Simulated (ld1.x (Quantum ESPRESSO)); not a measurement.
**PBE TM dataset for Ag (Z = 47), scalar-relativistic all-electron reference.**

The input file (ld1.x (Quantum ESPRESSO) 7.5):

```
&input
   title='Ag', zed=47., rel=1, dft='PBE', iswitch=3,
   config='[Kr] 4d10 5s0.5 5p0.5',
   nld=3, rlderiv=1.85, eminld=-9.0, emaxld=5.0, deld=0.04
 /
 &inputp
   pseudotype=2, tm=.true., lloc=1,
   nlcc=.true.,
   file_pseudopw='Ag.UPF', file_wfcaegen='ae.wfc', file_wfcncgen='nc.wfc', file_beta='beta', file_chi='chi'
 /
3
4S  1  0   2.00   0.00  0.95  0.95  0.0
4D  3  2  10.00   0.00  1.70  1.70  0.0
4P  2  1   6.00   0.00  1.10  1.10  0.0
 &test
   configts(1)='4s2 4p6 4d10 5s0.5 5p0.5'
 /
```

Command:

```bash
ld1.x < Ag.in > Ag.out
```

Resulting log (shortened: banner, matrices, multipoles, cross overlaps and the repeated all-electron block are left out):

```
Program LD1 v.7.5
     --------------------------- All-electron run ----------------------------

     Ag
     scalar relativistic calculation

     atomic number is 47.00
     dft =PBE   lsd =0 sic =0 latt =0  beta=0.20 tr2=1.0E-14
     Exchange-correlation= PBE
                           (   1   4   3   4   0   0   0)
     mesh =1237 r(mesh) =  99.46963 a.u. xmin = -7.00 dx = 0.01250
     1 Ry =  13.60569312 eV, c = 137.03599908

     n l     nl                  e(Ry)          e(Ha)          e(eV)
     1 0     1S 1( 2.00)     -1861.8321      -930.9161    -25331.5167
     2 0     2S 1( 2.00)      -274.1916      -137.0958     -3730.5662
     2 1     2P 1( 6.00)      -245.9451      -122.9725     -3346.2531
     3 0     3S 1( 2.00)       -50.3295       -25.1647      -684.7677
     3 1     3P 1( 6.00)       -41.0522       -20.5261      -558.5433
     4 0     4S 1( 2.00)        -7.0658        -3.5329       -96.1346
     4 1     4P 1( 6.00)        -4.3849        -2.1924       -59.6593
     3 2     3D 1(10.00)       -26.4246       -13.2123      -359.5250
     4 2     4D 1(10.00)        -0.6257        -0.3129        -8.5136
     5 0     5S 1( 0.50)        -0.3782        -0.1891        -5.1458
     5 1     5P 1( 0.50)        -0.0935        -0.0468        -1.2722

     final scf error:  4.9E-15 reached in  27 iterations

     Etot =  -10631.937395 Ry,   -5315.968698 Ha, -144654.877503 eV

     Ekin =   11045.532993 Ry,    5522.766497 Ha,  150282.132284 eV
     Encl =  -25696.175390 Ry,  -12848.087695 Ha, -349614.276796 eV
     Eh   =    4316.809476 Ry,    2158.404738 Ha,   58733.185005 eV
     Exc  =    -298.104474 Ry,    -149.052237 Ha,   -4055.917996 eV

     normalization and overlap integrals

     s(1S/1S) =  1.000000  <r> =   0.0311  <r2> =    0.0013  r(max) =   0.0202
     s(2S/2S) =  1.000000  <r> =   0.1349  <r2> =    0.0215  r(max) =   0.1136
     s(2P/2P) =  1.000000  <r> =   0.1177  <r2> =    0.0169  r(max) =   0.0907
     s(3S/3S) =  1.000000  <r> =   0.3685  <r2> =    0.1554  r(max) =   0.3328
     s(3P/3P) =  1.000000  <r> =   0.3676  <r2> =    0.1569  r(max) =   0.3246
     s(4S/4S) =  1.000000  <r> =   0.9122  <r2> =    0.9434  r(max) =   0.8186
     s(4P/4P) =  1.000000  <r> =   1.0012  <r2> =    1.1502  r(max) =   0.8824
     s(3D/3D) =  1.000000  <r> =   0.3458  <r2> =    0.1425  r(max) =   0.2725
     s(4D/4D) =  1.000000  <r> =   1.4089  <r2> =    2.4645  r(max) =   1.0381
     s(5S/5S) =  1.000000  <r> =   3.0983  <r2> =   11.1866  r(max) =   2.4592
     s(5P/5P) =  1.000000  <r> =   5.1060  <r2> =   31.7268  r(max) =   3.6688

     ------------------------ End of All-electron run ------------------------

     --------------------- Generating NC pseudopotential ---------------------

      Generating local pot.: lloc=1, matching radius rcloc =   1.1000

      Computing core charge for nlcc:

       r > 0.59 : true rho core
       r < 0.59 : rho core = a sin(br)/r    a=  45.14  b=   4.57

      Integrated core pseudo-charge :   8.42

      Wfc   4S  rcut= 0.951  Using Troullier-Martins method

      Wfc   4D  rcut= 1.690  Using Troullier-Martins method

     ------------------- End of pseudopotential generation -------------------

     Computing logarithmic derivative in   1.85637
     Computing logarithmic derivative in   1.85637
     Computing the partial wave expansion
     R is outside the sphere for l=    0 j= 0.00
       no projector for channel:   1
     R is outside the sphere for l=    2 j= 0.00

     ---------------------- Testing the pseudopotential ----------------------

     Ag
     scalar relativistic calculation

     atomic number is 47.00   valence charge is 19.00
     dft =PBE   lsd =0 sic =0 latt =0  beta=0.20 tr2=1.0E-14
     mesh =1237 r(mesh) =  99.46963 xmin = -7.00 dx = 0.01250

     n l     nl             e AE (Ry)        e PS (Ry)    De AE-PS (Ry)
     1 0     4S   1( 2.00)       -7.06576       -7.06593        0.00017
     2 1     4P   1( 6.00)       -4.38488       -4.38496        0.00008
     3 2     4D   1(10.00)       -0.62574       -0.62574        0.00000
     2 0     5S   1( 0.50)       -0.37821       -0.38179        0.00358
     3 1     5P   1( 0.50)       -0.09350       -0.09439        0.00089

     eps = 5.7E-15  iter = 16

     Etot =  -10631.937395 Ry,   -5315.968698 Ha, -144654.877503 eV
     Etotps =  -315.977793 Ry,    -157.988896 Ha,   -4299.096883 eV

     Ekin =     107.378239 Ry,      53.689120 Ha,    1460.955368 eV
     Encl =    -619.484106 Ry,    -309.742053 Ha,   -8428.510646 eV
     Ehrt =     253.961696 Ry,     126.980848 Ha,    3455.324895 eV
     Ecxc =     -53.738596 Ry,     -26.869298 Ha,    -731.150845 eV
     (Ecc =     -22.663789 Ry,     -11.331895 Ha,    -308.356564 eV)
     Epseu=      -4.095025 Ry,      -2.047513 Ha,     -55.715656 eV

     ---------------------- End of pseudopotential test ----------------------
```

ld1.x takes every shell without a wave as core, so the model core holds the 5p, 5s electrons as well and exchange and correlation see them twice. This cancels in the reference configuration, but the file is broken for other ones, and its errors say nothing about a proper core correction.

Generation and configuration tests took about 1.7 s on one core of a shared server CPU.

Transferability test of the new file with ld1.x, input:

```
&input
   title='Ag', zed=47., rel=1, dft='PBE', iswitch=2,
   config='[Kr] 4d10 5s0.5 5p0.5'
 /
 &test
   file_pseudo='Ag.UPF', nconf=8,
   configts(1)='4s2 4p6 4d10 5s0.5 5p0.5',
   configts(2)='4s2 4p6 4d10 5s1 5p0',
   configts(3)='4s2 4p6 4d10 5s0 5p0',
   configts(4)='4s2 4p6 4d9 5s0 5p0',
   configts(5)='4s2 4p6 4d8 5s0 5p0',
   configts(6)='4s2 4p6 4d9 5s2 5p0',
   configts(7)='4s2 4p6 4d9 5s1 5p1',
   configts(8)='4s2 4p6 4d9 5s1 5p0'
 /
```

```bash
ld1.x < Ag.test.in > Ag.test.out
```

Pseudopotential blocks of its output, shortened (energy terms left out):

```
     ---------------------- Testing the pseudopotential ----------------------

     n l     nl             e AE (Ry)        e PS (Ry)    De AE-PS (Ry)
     1 0     4S   1( 2.00)       -7.06576       -7.06593        0.00017
     2 1     4P   1( 6.00)       -4.38488       -4.38496        0.00008
     3 2     4D   1(10.00)       -0.62574       -0.62574        0.00000
     2 0     5S   1( 0.50)       -0.37821       -0.38179        0.00358
     3 1     5P   1( 0.50)       -0.09350       -0.09439        0.00089

     eps = 6.4E-15  iter = 17

     Etot =  -10631.937395 Ry,   -5315.968698 Ha, -144654.877503 eV
     Etotps =  -315.977794 Ry,    -157.988897 Ha,   -4299.096904 eV

     ---------------------- End of pseudopotential test ----------------------

          ---------------------- Testing the pseudopotential ----------------------

     n l     nl             e AE (Ry)        e PS (Ry)    De AE-PS (Ry)
     1 0     4S   1( 2.00)       -6.98613       -6.98646        0.00033
     2 1     4P   1( 6.00)       -4.30458       -4.30491        0.00033
     3 2     4D   1(10.00)       -0.54707       -0.54735        0.00028
     2 0     5S   1( 1.00)       -0.32373       -0.32763        0.00390
     3 1     5P   1( 0.00)       -0.05415       -0.05999        0.00584  !

     eps = 4.5E-15  iter = 19

     Etot =  -10632.075544 Ry,   -5316.037772 Ha, -144656.757108 eV
     Etotps =  -316.116810 Ry,    -158.058405 Ha,   -4300.988301 eV
     dEtot_ae =      -0.138148 Ry
     dEtot_ps =      -0.139015 Ry,   Delta E=       0.000867 Ry

     ---------------------- End of pseudopotential test ----------------------

          ---------------------- Testing the pseudopotential ----------------------

     n l     nl             e AE (Ry)        e PS (Ry)    De AE-PS (Ry)
     1 0     4S   1( 2.00)       -7.59065       -7.59840        0.00775  !
     2 1     4P   1( 6.00)       -4.91145       -4.91878        0.00733  !
     3 2     4D   1(10.00)       -1.14941       -1.15650        0.00708  !
     2 0     5S   1( 0.00)       -0.82952       -0.84441        0.01488  !
     3 1     5P   1( 0.00)       -0.46274       -0.48230        0.01956  !

     eps = 7.2E-15  iter = 17

     Etot =  -10631.505396 Ry,   -5315.752698 Ha, -144648.999851 eV
     Etotps =  -315.537287 Ry,    -157.768643 Ha,   -4293.103489 eV
     dEtot_ae =       0.431999 Ry
     dEtot_ps =       0.440508 Ry,   Delta E=      -0.008508 Ry

     ---------------------- End of pseudopotential test ----------------------

          ---------------------- Testing the pseudopotential ----------------------

     n l     nl             e AE (Ry)        e PS (Ry)    De AE-PS (Ry)
     1 0     4S   1( 2.00)       -8.64340       -8.65152        0.00812  !
     2 1     4P   1( 6.00)       -5.95168       -5.95968        0.00800  !
     3 2     4D   1( 9.00)       -2.12347       -2.13177        0.00830  !
     2 0     5S   1( 0.00)       -1.52825       -1.54900        0.02076  !
     3 1     5P   1( 0.00)       -1.05448       -1.07948        0.02500  !

     eps = 9.0E-16  iter = 17

     Etot =  -10629.880051 Ry,   -5314.940025 Ha, -144626.885902 eV
     Etotps =  -313.903982 Ry,    -156.951991 Ha,   -4270.881251 eV
     dEtot_ae =       2.057345 Ry
     dEtot_ps =       2.073812 Ry,   Delta E=      -0.016468 Ry

     ---------------------- End of pseudopotential test ----------------------

          ---------------------- Testing the pseudopotential ----------------------

     n l     nl             e AE (Ry)        e PS (Ry)    De AE-PS (Ry)
     1 0     4S   1( 2.00)       -9.82713       -9.83408        0.00694  !
     2 1     4P   1( 6.00)       -7.11735       -7.12471        0.00735  !
     3 2     4D   1( 8.00)       -3.21492       -3.22296        0.00805  !
     2 0     5S   1( 0.00)       -2.31048       -2.33670        0.02622  !
     3 1     5P   1( 0.00)       -1.74292       -1.77396        0.03104  !

     eps = 8.3E-15  iter = 14

     Etot =  -10627.219911 Ry,   -5313.609956 Ha, -144590.692866 eV
     Etotps =  -311.235233 Ry,    -155.617617 Ha,   -4234.571073 eV
     dEtot_ae =       4.717484 Ry
     dEtot_ps =       4.742561 Ry,   Delta E=      -0.025077 Ry

     ---------------------- End of pseudopotential test ----------------------

          ---------------------- Testing the pseudopotential ----------------------

     n l     nl             e AE (Ry)        e PS (Ry)    De AE-PS (Ry)
     1 0     4S   1( 2.00)       -7.29087       -7.28552       -0.00535  !
     2 1     4P   1( 6.00)       -4.59742       -4.59268       -0.00474
     3 2     4D   1( 9.00)       -0.78718       -0.78318       -0.00399
     2 0     5S   1( 2.00)       -0.40805       -0.40846        0.00041
     3 1     5P   1( 0.00)       -0.09034       -0.09105        0.00072

     eps = 3.3E-15  iter = 16

     Etot =  -10631.775891 Ry,   -5315.887945 Ha, -144652.680124 eV
     Etotps =  -315.821177 Ry,    -157.910588 Ha,   -4296.966012 eV
     dEtot_ae =       0.161504 Ry
     dEtot_ps =       0.156618 Ry,   Delta E=       0.004887 Ry

     ---------------------- End of pseudopotential test ----------------------

          ---------------------- Testing the pseudopotential ----------------------

     n l     nl             e AE (Ry)        e PS (Ry)    De AE-PS (Ry)
     1 0     4S   1( 2.00)       -7.42853       -7.42356       -0.00497
     2 1     4P   1( 6.00)       -4.73559       -4.73109       -0.00450
     3 2     4D   1( 9.00)       -0.92072       -0.91688       -0.00384
     2 0     5S   1( 1.00)       -0.49606       -0.49654        0.00048
     3 1     5P   1( 1.00)       -0.15316       -0.15001       -0.00315

     eps = 8.8E-15  iter = 15

     Etot =  -10631.445495 Ry,   -5315.722747 Ha, -144648.184856 eV
     Etotps =  -315.488238 Ry,    -157.744119 Ha,   -4292.436148 eV
     dEtot_ae =       0.491900 Ry
     dEtot_ps =       0.489557 Ry,   Delta E=       0.002344 Ry

     ---------------------- End of pseudopotential test ----------------------

          ---------------------- Testing the pseudopotential ----------------------

     n l     nl             e AE (Ry)        e PS (Ry)    De AE-PS (Ry)
     1 0     4S   1( 2.00)       -7.92300       -7.92490        0.00189
     2 1     4P   1( 6.00)       -5.23074       -5.23290        0.00215
     3 2     4D   1( 9.00)       -1.41433       -1.41691        0.00258
     2 0     5S   1( 1.00)       -0.93802       -0.94872        0.01070  !
     3 1     5P   1( 0.00)       -0.53653       -0.54666        0.01013  !

     eps = 4.9E-15  iter = 12

     Etot =  -10631.108892 Ry,   -5315.554446 Ha, -144643.605148 eV
     Etotps =  -315.148512 Ry,    -157.574256 Ha,   -4287.813941 eV
     dEtot_ae =       0.828503 Ry
     dEtot_ps =       0.829282 Ry,   Delta E=      -0.000780 Ry

     ---------------------- End of pseudopotential test ----------------------
```
